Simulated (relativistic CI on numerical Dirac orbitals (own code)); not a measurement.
**Electric-dipole lines of Bk73+**

Computed by Dirac-Coulomb-Breit CI, separate exchange-only KLI orbitals for each configuration, QED by a radiative potential, unscaled Slater integrals (own radial code, finite nucleus).

Configurations in the expansion (outside the closed core [Ne]): 3s2 3p6 3d6, 3s2 3p5 3d7, 3s2 3p4 3d8, 3s 3p6 3d7, 3p6 3d8, 3s 3p5 3d8, 3s2 3p6 3d5 4s, 3s2 3p6 3d5 4p, 3s2 3p4 3d7 4s, 3s2 3p6 3d5 4d, 3s2 3p5 3d6 4s, 3s2 3p6 3d5 4f, 3s2 3p6 3d4 4s2, 3s 3p6 3d6 4s, 3s2 3p6 3d5 5s, 3s2 3p5 3d5 4s2. Levels of other configurations are missing.

```
λ vac (Å)                   Lower                    Upper   A (s⁻¹)        gf  Branching (%)
   6.8978   3s2 3p6 3d6 3H_5 [20]  3s2 3p5 3d7 3F°_4 [167]  2.47e+13  1.58e+00           42.2
   6.8989   3s2 3p6 3d6 1I_6 [21]  3s2 3p5 3d7 3G°_5 [169]  3.66e+13  2.87e+00           58.6
   6.9537   3s2 3p6 3d6 1G_4 [38]  3s2 3p5 3d7 1G°_4 [189]  3.87e+13  2.52e+00           79.2
   6.9619   3s2 3p6 3d6 3D_3 [10]  3s2 3p5 3d7 3D°_2 [151]  2.46e+13  8.93e-01           45.3
   6.9671    3s2 3p6 3d6 3H_6 [7]  3s2 3p5 3d7 3G°_5 [147]  3.54e+13  2.84e+00           63.3
   6.9708    3s2 3p6 3d6 3G_5 [8]  3s2 3p5 3d7 3G°_5 [147]  1.55e+13  1.24e+00           27.7
   6.9855    3s2 3p6 3d6 5D_4 [4]  3s2 3p5 3d7 3F°_4 [144]  1.70e+13  1.12e+00           33.4
   6.9867    3s2 3p6 3d6 5D_3 [5]  3s2 3p5 3d7 3F°_4 [144]  1.40e+13  9.22e-01           27.6
   6.9881   3s2 3p6 3d6 1G_4 [12]  3s2 3p5 3d7 3F°_3 [154]  3.36e+13  1.72e+00           61.4
   7.0261    3s2 3p6 3d6 3G_5 [8]  3s2 3p5 3d7 3F°_4 [144]  1.41e+13  9.39e-01           27.8
   7.0592   3s2 3p6 3d6 1I_6 [21]  3s2 3p5 3d7 3I°_6 [164]  1.95e+13  1.89e+00           80.0
   7.5141  3s2 3p5 3d7 5G°_6 [30]    3s 3p6 3d7 5F_5 [175]  3.48e+13  3.24e+00           61.9
   7.5202  3s2 3p5 3d7 3H°_6 [47]    3s 3p6 3d7 5F_5 [194]  2.87e+13  2.67e+00           57.7
   15.480    3s2 3p6 3d6 3P_2 [2]   3s2 3p5 3d7 3P°_1 [45]  4.17e+12  4.49e-01           61.1
   15.572    3s2 3p6 3d6 5D_4 [4]   3s2 3p5 3d7 3F°_3 [69]  2.66e+12  6.76e-01           49.6
   15.612    3s2 3p6 3d6 5D_3 [5]   3s2 3p5 3d7 5D°_2 [68]  3.25e+12  5.94e-01           55.8
   15.634    3s2 3p6 3d6 3F_4 [1]   3s2 3p5 3d7 3D°_3 [43]  6.11e+12  1.57e+00           90.9
   15.647    3s2 3p6 3d6 5D_4 [4]   3s2 3p5 3d7 3G°_3 [67]  2.99e+12  7.67e-01           60.4
   15.674    3s2 3p6 3d6 3G_5 [8]   3s2 3p5 3d7 3F°_4 [71]  5.37e+12  1.78e+00           81.8
   15.682    3s2 3p6 3d6 3H_6 [7]   3s2 3p5 3d7 3G°_5 [70]  5.37e+12  2.18e+00           80.7
   15.958   3s2 3p6 3d6 1I_6 [21]   3s2 3p5 3d7 1H°_5 [95]  4.99e+12  2.10e+00           85.3
   15.994   3s2 3p6 3d6 1G_4 [12]   3s2 3p5 3d7 3F°_3 [78]  3.65e+12  9.78e-01           74.1
   16.003   3s2 3p6 3d6 3H_5 [20]   3s2 3p5 3d7 3G°_4 [93]  3.98e+12  1.37e+00           74.6
   16.008    3s2 3p6 3d6 3F_4 [1]   3s2 3p5 3d7 3F°_4 [39]  4.93e+12  1.70e+00           98.2
   16.223    3s2 3p6 3d6 3P_2 [2]   3s2 3p5 3d7 3D°_3 [40]  1.58e+12  4.36e-01           92.7
   16.321    3s2 3p6 3d6 5D_3 [5]   3s2 3p5 3d7 3D°_3 [57]  3.07e+12  8.59e-01           90.3
   16.394    3s2 3p6 3d6 3H_6 [7]   3s2 3p5 3d7 3H°_6 [61]  3.04e+12  1.59e+00           95.9
   16.425    3s2 3p6 3d6 5D_4 [4]   3s2 3p5 3d7 3F°_4 [55]  2.00e+12  7.29e-01           79.2
   16.444    3s2 3p6 3d6 3P_2 [2]   3s2 3p5 3d7 3P°_2 [37]  2.71e+12  5.49e-01           97.3
   17.113    3s2 3p6 3d6 3F_4 [1]   3s2 3p5 3d7 3G°_5 [31]  8.70e+11  4.20e-01           92.5
```

Terms are leading LS components. Brackets give the number of a level in order of energy, since labels repeat. The list gives strong lines, with weight on those to low levels, without lines whose two gauges differ by over a factor of 2.5, among the lowest 200 of 2758 levels, so that lines to higher ones, which can be the strongest, are missing. Levels whose partners in the same complex of configurations lie outside the list can be far off, and so can their lines. Rates are taken at the computed energies, electric ones in the length gauge.

At this charge energies of transitions that change n are usually good to better than 1 %, and those within a shell (Δn = 0) to a few per cent.

LS names give the leading component of a level, which can be under half, so a name can repeat, a term be missing and a line seem to break the LS rules.

Cost: the calculation behind this needed 1.8 s of wall time on one thread (processor not recorded).
